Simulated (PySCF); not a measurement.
C₄H₄FNSe.
Atom-mapped SMILES: `[N:1]#[C:2][C@:3]1([F:4])[CH2:5][CH2:6][Se:7]1` (hydrogens: H8, H9 on C5; H10, H11 on C6)

Cartesian coordinates in Å at the PBE0-D3(BJ)/def2-SVP level; atoms count from 1:
```
atom  x, y, z in Å
N1     2.3321    1.8526    0.0886
C2     1.7204    0.8724    0.0182
C3     0.9214   -0.3471   -0.0819
F4     1.6483   -1.3054   -0.7062
C5    -0.4804   -0.1441   -0.6717
C6    -1.2949   -0.0550    0.6207
Se7    0.1589   -0.8662    1.6813
H8    -0.5706    0.7098   -1.3603
H9    -0.7140   -1.0674   -1.2209
H10   -1.4831    0.9730    0.9569
H11   -2.2295   -0.6295    0.6362
```

Level of theory: core-valence-separated Tamm–Dancoff BHandHLYP/aug-pcX-1 (pcseg-1 on H, def2-SVPD on Se) in PySCF, non-relativistic, gas phase, PBE0-D3(BJ)/def2-SVP geometry. Absolute energies from this functional tend to lie a few eV below measured edges; no shift was applied.

The lowest roots of each edge with f over 0.003 (five at most, numbered afresh; weaker and dark ones are left out), with transition dipoles (au) in the frame of the coordinates:

```tsv
root	edge	E (eV)	f	μx	μy	μz
1	C	283.69	0.0539	0.0586	-0.0347	-0.0559
2	C	283.86	0.0572	0.0489	-0.0350	0.0679
3	C	284.08	0.0491	0.0505	-0.0364	0.0563
4	C	285.30	0.0094	0.0352	-0.0050	-0.0093
5	C	286.35	0.0109	0.0094	-0.0014	0.0382
6	N	396.96	0.0634	-0.0629	0.0376	0.0339
7	N	397.29	0.0602	-0.0276	0.0212	-0.0705
8	N	400.88	0.0031	0.0083	0.0076	-0.0136
9	F	685.12	0.0326	-0.0187	0.0336	0.0215
10	F	685.73	0.0043	-0.0047	-0.0023	0.0150
11	F	687.26	0.0049	0.0116	-0.0104	0.0070
```

**Question.** Molecules are fixed in this frame and the field points along (0, 1, 1)/√2. What effective strengths 3 f cos²θ do the roots have (θ between field and μ)?

**Answer.** root 1 (C2): 0.086, root 2 (C2): 0.011, root 3 (C6): 0.004, root 4 (C5): 0.002, root 5 (C6): 0.014, root 6 (N1): 0.075, root 7 (N1): 0.036, root 8 (N1): 0.001, root 9 (F4): 0.077, root 10 (F4): 0.004, root 11 (F4): 0.000. Root 1 is the strongest. Averaged over all orientations cos²θ is 1/3, which gives f back.

 Relativistic effects, spin–orbit coupling among them, are left out although an element past zinc is present.

One conformer stands for the species.

Run time: the PySCF run behind this (11 atoms in its input) took 42 s (wall time) on one thread (processor not recorded).
